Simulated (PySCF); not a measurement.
In(Cl)(OH)2(OH2) (ClH4InO3), SMILES O.[In]([OH])([Cl])[OH] (of its parts, which are bonded in the computed structure), neutral, multiplicity 1.

Coordinates come from a PBE0-D3(BJ)/def2-SVP optimisation. The geometry has at least one imaginary mode, so it is a saddle point at that level. The structure was generated by enumeration; whether it is a known compound was not checked. The def2 effective core potentials stand for the cores of In; spin–orbit coupling is left out. Other conformers were not sampled.

Two levels are set side by side: TDA-PBE/def2-SVPD (PySCF) and TDA-M06-2X/def2-SVPD (PySCF). Vertical, same geometry. The lowest singlet is HOMO→LUMO 99 % with PBE and HOMO−2→LUMO 84 % with the other functional; states are paired by order. Differences are taken from unrounded values.

```csv
quantity,TDA-PBE
lowest singlet excitation (eV),4.32
lowest triplet excitation (TDA) (eV),4.02
first bright state (f over 0.05) (eV),5.70
its oscillator strength,0.16
```

### Question
These are the TDA-PBE values. What does TDA-M06-2X give? (Estimate from the structure and the level; the computed values follow.)

### Answer

```tsv
quantity	TDA-M06-2X	TDA-PBE minus TDA-M06-2X
lowest singlet excitation (eV)	5.86	-1.54
lowest triplet excitation (TDA) (eV)	5.43	-1.41
first bright state (f over 0.05) (eV)	6.10	-0.40
its oscillator strength	0.08	0.08
```

A lower first singlet is the usual sign of a functional without exact exchange. Differences between two approximate levels are no errors against the true value.

Rough cost on one machine, each run with all the roots and properties that it gave: TDA-M06-2X against TDA-PBE about 8 times.
